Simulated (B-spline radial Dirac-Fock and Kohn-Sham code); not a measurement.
**Auger decay of the M5 hole in Bh⁷⁺**

System: bohrium as Bh⁷⁺, [Rn] 5f14 (predicted ground configuration).

Model: one-electron (LDA, Dirac) transition rates at Dirac-Fock energies. Program: a radial B-spline solver. Kinetic energies are configuration averages from the vacuum level; the two-hole energies are estimated from single-hole states.

```
transition  kinetic energy (eV)  width (meV)  share (%)
   M5-N1N5               1457.9          151        2.9
   M5-N2N5               1685.9          148        2.9
   M5-N3N5               2255.1          197        3.8
   M5-N4N5               2605.8          290        5.6
   M5-N5N5               2702.5          313        6.1
   M5-N4N7               3099.8          180        3.5
   M5-N5N6               3169.1          287        5.6
   M5-N5N7               3198.9          465        9.0
   M5-N6N7               3662.0          860       16.6
   M5-N7N7               3690.5          581       11.3
```

The listed channels hold 67 % of the non-radiative rate. Summed by principal shells, of 5.16 eV in all: MNN 74.2 %, MNO 23.1 %, MOO 1.8 %, MNP 0.8 %.

Values without a named source are computed, but for edge energies of neutral atoms, which are taken from tables.
